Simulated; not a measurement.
Eight cases of atomisation energy with Al to Br (electronic energies, kJ/mol), geometries: B3LYP-D3(BJ)/def2-TZVP. Functionals by the program in def2-TZVPD; columns hold the difference against the high level (AFQMC by cisd_afqmc): A = CCSD(T)/CBS(cc-pV(Q+d)Z,cc-pV(5+d)Z) + [CCSDT(Q) - CCSD(T)]/cc-pV(D+d)Z + core + X2C; B = CCSD(T)/CBS(cc-pV(Q+d)Z,cc-pV(5+d)Z) + [CCSDT(Q) - CCSD(T)]/cc-pV(T+d)Z + core + X2C; C = CCSD(T)/CBS(cc-pV(T+d)Z,cc-pV(Q+d)Z) + [CCSDT(Q) - CCSD(T)]/cc-pV(D+d)Z + core + X2C; D = CCSD(T)/CBS(cc-pVQZ,cc-pV5Z) + [CCSDT(Q) - CCSD(T)]/cc-pVTZ; E = CCSD(T)/CBS(cc-pVTZ,cc-pVQZ) + [CCSDT(Q) - CCSD(T)]/cc-pVTZ + [CCSDTQ - CCSDT(Q)]/cc-pVDZ; F = CCSD(T)/CBS(def2-TZVPP,def2-QZVPP) + [CCSDT(Q) - CCSD(T)]/def2-TZVPP + [CCSDTQ - CCSDT(Q)]/def2-SVP. The cases were drawn at random from those of this class that have a high level and all functionals, leaving out states under which another spin lies or may lie. Left out are anions, K, Ca, elements past Kr, ionisation of Li, Na and Mg, pi-pi* triplets of linear molecules and other triplets made from a closed-shell parent. Runs that doubt their state, and full CI more than 15 mEh from coupled cluster, are set aside; a case stays where another high level and all functionals remain. AFQMC serves as high level only in triple zeta or larger, with a steady walk, a bar under 0.8 kcal/mol and agreement with other high levels or trials where they ran; where none ran, an unstable determinant or (outside 3d species) a high T1 diagnostic also bars it, so strongly correlated cases are thinned. No case was kept or dropped by the size of a functional's miss. Each difference is the functional minus the high level; affinities count positive where energy is released, gaps as the second state minus the first. Radicals and triplets start from unrestricted determinants; spin-orbit coupling is neglected. Correlated methods leave the cores frozen (noble-gas shells, and filled d and f shells in the p block). Rows without X2C or -DK are non-relativistic. CBS(X,Y): correlation extrapolated as X^-3, Hartree-Fock from the larger set (Q,5: extrapolated as (X+1)exp(-9√X)). A bracket is a step between two methods taken in the basis named. Functionals run without relativity, which enters their misses. Double hybrids freeze cores in their MP2 part. '+ core + X2C': CCSD(T) terms for core correlation (cc-pwCVTZ, 1s frozen past Ne) and scalar relativity (cc-pVTZ-DK). Where a partner has so few electrons that a lower coupled-cluster level is exact, that level stands in. Spin-orbit terms, left out, reach several kcal/mol for Br and I, and more for heavier atoms.

```csv
case,level,value,PBE,r2SCAN,B2PLYP
MgF2 (SMILES [F][Mg][F]),F,1045.9,-12.1,-14.4,-28.5
H3BSO (SMILES OBS),A,2187.3,28.9,8.0,-33.5
"BAsH3 (SMILES B[AsH], doublet)",E,1303.4,29.7,33.8,3.0
BH5S (SMILES B.S),B,2008.9,1.7,11.2,-30.7
"BBr2 (SMILES Br[B]Br, doublet)",D,721.5,60.6,58.6,-2.4
"SiH2SF (SMILES F[SiH2][S], doublet)",C,1565.4,-11.6,0.5,-33.9
H2SiO2 (SMILES O[Si]O),B,1944.1,8.3,-29.1,-41.9
BSiH5 (SMILES B[SiH3]),B,2037.3,-25.8,6.4,-21.1
```

Over these rows, PBE: mean +10.0, mean absolute 22.3, median absolute 19.0, largest +60.6; r2SCAN: mean +9.4, mean absolute 20.2, median absolute 12.8, largest +58.6; B2PLYP: mean -23.6, mean absolute 24.4, median absolute 29.6, largest -41.9 kJ/mol. PBE lies above in 5 and below in 3 of the eight.
